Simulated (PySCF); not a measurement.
Precursor series W NH2-CH3. Gas-phase values, no solvent. One relaxed conformer stands for each flexible species; it need not be the lowest.

The HOMO from two functionals at the same geometries (r2SCAN-D4/def2-SVP), both in PySCF: PBE-D3(BJ)/def2-TZVP and B3LYP-D3(BJ)/def2-TZVP. B3LYP has the VWN-RPA correlation part, as in Gaussian. 

| species | PBE-D3(BJ)/def2-TZVP (eV) | B3LYP-D3(BJ)/def2-TZVP (eV) |
|---|---|---|
| 1 of 6 NH2 replaced by CH3 | -5.04 | -6.08 |
| 2 of 6 NH2 replaced by CH3 | -5.12 | -6.14 |
| 4 of 6 NH2 replaced by CH3 ([W(NH2)2(CH3)4]) | -5.58 | -6.62 |
| 5 of 6 NH2 replaced by CH3 ([W(NH2)(CH3)5]) | -5.60 | -6.58 |

Over these rows, drawn at random from the members with no instability flagged (it was tested for open shells, ions and some series alone), PBE minus B3LYP-D3(BJ): mean +1.02 eV, from +0.98 eV to +1.04 eV.
